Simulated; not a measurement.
Consider the redistribution: `[OH][Ga]([F])[SH]` + `C[N](C)[In]([F])[SH]` → `C[N](C)[Ga]([OH])[F]` + `[F][In]([SH])[SH]`.

Computed with an electronic-structure code on PBE0-D4/def2-TZVP structures; ΔE is electronic, products minus reactants. CCSD(T)/CBS is the MP2 limit (def2-TZVPP, def2-QZVPP) plus CCSD(T) − MP2 in def2-TZVPP, frozen cores. DFT in def2-TZVPP. def2 core potentials past Kr. For Ga, In outer-core shells are correlated without core-valence functions, which leaves a few kJ/mol of doubt a bond. Scalar relativity is left out up to krypton. One conformer a species, not always the lowest.

| level | ΔE (kJ/mol) |
| --- | --- |
| PBE0-D4 | -34.4 |
| ωB97M-V | -33.0 |
| B2PLYP | -33.7 |
| HF/def2-QZVPP | -40.9 |

What does CCSD(T)/CBS give? (Best estimate.)

Computed: -31.0 kJ/mol. The listed levels differ from it by -3.4, -2.0, -2.7, -9.9 kJ/mol.

Largest T1 diagnostic among the species: 0.015.

In def2-TZVPP, CCSD(T) changes the Hartree–Fock value by +7.8 kJ/mol (the triples alone add +1.8 kJ/mol) and MP2 changes it by +7.8 kJ/mol. From PBE to PBE0 (25 % exact exchange), in def2-TZVPP and without D4, ΔE moves by −3.1 kJ/mol.

CCSD(T)/CBS has its own doubt, a few kJ/mol and more with outer-core shells, so smaller differences from it don't rank the levels.

Wall times of runs on species here (6 to 13 atoms): PBE0-D4/def2-TZVPP single point (4 runs), 1.9 to 6 s each on 2 to 4 threads, plus one NVIDIA H100 GPU for 2 of the runs; PBE0-D4/def2-TZVP vibrational analysis, 57 s on 4 threads. They ran on AMD EPYC 7R13 or Arm Neoverse V2. The hosts and some GPUs were shared, and the program was a development build.
